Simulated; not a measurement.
Ideal-gas functions of CH₃BBrN, SMILES `BrB1CN1` at 400 K and 1 bar, from a frequency run at PBE0-D4/def2-TZVP.

Molar mass 119.76 g/mol, point group Cs (symmetry number 1), electronic degeneracy 1, moments of inertia 20.462, 227.795, 244.899 u Å². Harmonic wavenumbers (cm⁻¹, unscaled): 139, 282, 389, 414, 899, 934, 953, 1016, 1122, 1196, 1481, 1611, 3080, 3153, 3693.

Use S(trans) = R[1.5 ln M + 2.5 ln T − 1.1517]; rotational temperatures θ = 24.2544 K / I; S(rot) = R[ln(√π/σ · √(T³/θAθBθC)) + 1.5]; for each mode x = 1.438777 ν̃/T, S = R[x/(eˣ − 1) − ln(1 − e⁻ˣ)] and H = RT x/(eˣ − 1); 1 cm⁻¹ = 0.0119627 kJ/mol; R = 8.31446 J/(mol·K).

Question: By hand: the entropy, in J/(mol·K).

Answer: Translation 174.6. Rotation: θ = 1.1853, 0.1065, 0.099 K, giving 110.2. Vibration, mode by mode: 14.16, 8.54, 6.17, 5.73, 1.44, 1.30, 1.23, 1.03, 0.75, 0.60, 0.26, 0.17, 0.00, 0.00, 0.00, in all 41.4. Electronic 0.0. Sum 326.2 J/(mol·K).

Question: By hand: H − E and G − E in kJ/mol, counted from the electronic energy.

Answer: Zero-point energy ½ × 20362 × 0.0119627 = 121.8; thermal vibration 9.6; translation, rotation and pV give 4 RT = 13.3. H − E = 144.7 kJ/mol, and G − E = 144.7 − 400 × 326.2/1000 = 14.2 kJ/mol.

Vibration gives 13 % of the entropy, 14.2 J/(mol·K) of it from the mode under 150 cm⁻¹: soft modes count most, and the harmonic formula is weakest for them.

Wall-clock times of runs on this molecule (7 atoms): PBE0-D4/def2-TZVP relaxation, 22 s; PBE0-D4/def2-TZVP vibrational analysis, 1.7 min. They ran on 2 threads of Arm Neoverse V2. The hosts were shared with other jobs. The program was a development build.
